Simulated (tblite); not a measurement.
Compound: C₆H₆NS (doublet state).
Bonds: N1–C2, C2–C3 (aromatic), C3–C4 (aromatic), C4–S5, C4–C6 (aromatic), C6–C7 (aromatic), C7–C8 (aromatic), C2–C8 (aromatic). Hydrogens: H9, H10 on N1; H11 on S5; H12 on C6; H13 on C7; H14 on C8.
Bond orders are those of one Lewis drawing.

Computed with GFN2-xTB (tblite), gas phase: L-BFGS steps from a force-field or distance-geometry start until the largest atomic force falls under 0.01 eV/Å.

Step 10: E = -597.4937 eV
```
atom  x, y, z in Å  |  force x, y, z in eV/Å
N1     -2.0866   -0.8188   -1.0080    0.032   0.004  -0.071
C2     -0.9673   -0.3028   -0.4033    0.025   0.070   0.003
C3      0.2001   -1.0144   -0.2560    0.036   0.057   0.011
C4      1.3582   -0.5172    0.2533    0.016  -0.013  -0.013
S5      2.8361   -1.4953    0.3815   -0.026   0.016   0.016
C6      1.3949    0.8141    0.6788   -0.062   0.074  -0.016
C7      0.2398    1.5655    0.5576   -0.019   0.010   0.016
C8     -0.9261    1.0337    0.0345    0.047   0.076   0.050
H9     -2.9561   -0.3283   -0.8821    0.041  -0.067   0.034
H10    -2.1347   -1.8182   -1.1055   -0.069   0.014   0.041
H11     2.2983   -2.5715   -0.1788    0.003  -0.093  -0.027
H12     2.3177    1.2191    1.0756   -0.156  -0.030  -0.045
H13     0.2508    2.5977    0.8797   -0.017  -0.026  -0.004
H14    -1.8257    1.6361   -0.0494    0.150  -0.092   0.007
```

Step 11: E = -597.4962 eV
```
atom  x, y, z in Å  |  force x, y, z in eV/Å
N1     -2.0822   -0.8148   -1.0224   -0.007   0.005  -0.045
C2     -0.9660   -0.3028   -0.4062    0.067   0.066   0.004
C3      0.2005   -1.0155   -0.2570    0.021   0.043  -0.003
C4      1.3576   -0.5182    0.2533    0.020   0.002  -0.004
S5      2.8369   -1.4946    0.3819   -0.039   0.036   0.021
C6      1.3918    0.8129    0.6788   -0.042   0.088  -0.016
C7      0.2390    1.5678    0.5583    0.012  -0.026   0.023
C8     -0.9241    1.0320    0.0346    0.020   0.095   0.044
H9     -2.9535   -0.3328   -0.8754    0.026  -0.028   0.029
H10    -2.1385   -1.8156   -1.0971   -0.041  -0.031   0.025
H11     2.2953   -2.5681   -0.1774    0.006  -0.119  -0.036
H12     2.3149    1.2157    1.0732   -0.111  -0.002  -0.020
H13     0.2505    2.6009    0.8811   -0.021  -0.071  -0.017
H14    -1.8227    1.6327   -0.0478    0.088  -0.058  -0.006
```

Step 12: E = -597.4976 eV
```
atom  x, y, z in Å  |  force x, y, z in eV/Å
N1     -2.0800   -0.8132   -1.0277    0.020   0.001  -0.028
C2     -0.9644   -0.3015   -0.4070    0.034   0.035  -0.017
C3      0.2008   -1.0145   -0.2575    0.038   0.011  -0.010
C4      1.3580   -0.5179    0.2531   -0.003   0.004  -0.008
S5      2.8362   -1.4949    0.3823   -0.040   0.018   0.014
C6      1.3890    0.8133    0.6778    0.012   0.048  -0.008
C7      0.2387    1.5694    0.5593   -0.007  -0.032   0.013
C8     -0.9223    1.0321    0.0356    0.014   0.064   0.027
H9     -2.9516   -0.3361   -0.8729   -0.012   0.018   0.033
H10    -2.1415   -1.8144   -1.0937   -0.012  -0.045   0.023
H11     2.2951   -2.5699   -0.1777    0.014  -0.092  -0.024
H12     2.3102    1.2148    1.0718   -0.038   0.029   0.010
H13     0.2498    2.6021    0.8816   -0.018  -0.061  -0.011
H14    -1.8188    1.6304   -0.0472   -0.002   0.001  -0.014
```

Step 13: E = -597.4982 eV
```
atom  x, y, z in Å  |  force x, y, z in eV/Å
N1     -2.0788   -0.8128   -1.0297   -0.009   0.003  -0.016
C2     -0.9636   -0.3002   -0.4076    0.034   0.008  -0.019
C3      0.2016   -1.0136   -0.2577    0.005   0.003  -0.024
C4      1.3581   -0.5175    0.2530    0.004   0.017  -0.004
S5      2.8352   -1.4947    0.3826   -0.033  -0.016   0.003
C6      1.3884    0.8141    0.6772    0.017   0.007  -0.010
C7      0.2385    1.5692    0.5599    0.008  -0.014   0.015
C8     -0.9215    1.0330    0.0363   -0.018   0.007  -0.005
H9     -2.9512   -0.3368   -0.8714    0.010   0.011   0.027
H10    -2.1426   -1.8147   -1.0923    0.004  -0.019   0.026
H11     2.2954   -2.5722   -0.1782    0.023  -0.058  -0.009
H12     2.3080    1.2150    1.0716    0.006   0.048   0.027
H13     0.2493    2.6011    0.8816   -0.015  -0.027   0.003
H14    -1.8175    1.6295   -0.0473   -0.035   0.029  -0.013
```

**Question.** Estimate the geometry and energy of step 14. (The exact step hangs on the optimiser's Hessian estimate; all steps are aligned on step 13, rigid shifts and turns removed.)

**Answer.** E = -597.4986 eV, largest force 0.062 eV/Å
```
atom  x, y, z in Å  |  force x, y, z in eV/Å
N1     -2.0786   -0.8129   -1.0296    0.013  -0.001  -0.008
C2     -0.9626   -0.2993   -0.4079   -0.012  -0.010  -0.033
C3      0.2021   -1.0129   -0.2582    0.005   0.003  -0.024
C4      1.3584   -0.5169    0.2527    0.000   0.010  -0.009
S5      2.8338   -1.4952    0.3828   -0.020  -0.040  -0.002
C6      1.3885    0.8149    0.6766    0.025  -0.013  -0.003
C7      0.2386    1.5690    0.5605   -0.011  -0.009   0.001
C8     -0.9215    1.0338    0.0366   -0.016  -0.019  -0.016
H9     -2.9509   -0.3368   -0.8709    0.009   0.012   0.028
H10    -2.1430   -1.8154   -1.0918    0.010   0.005   0.030
H11     2.2965   -2.5752   -0.1789    0.026  -0.028   0.003
H12     2.3067    1.2165    1.0721    0.024   0.049   0.030
H13     0.2487    2.6000    0.8816   -0.010   0.005   0.016
H14    -1.8172    1.6299   -0.0478   -0.043   0.036  -0.011
```

The energy changes by -0.0004 eV. The first-order estimate −F·Δx gives -0.0005 eV and the mean of the old and new forces, exact on a quadratic surface, -0.0004 eV. The step makes an angle of 39° with the force vector and moves no atom by more than 0.003 Å.

What follows is the cost of the whole relaxation. On an Arm Neoverse V1 with one thread, no GPU, shared host with 32 logical CPUs at a one-minute load of 14, this took 0.18 s wall.
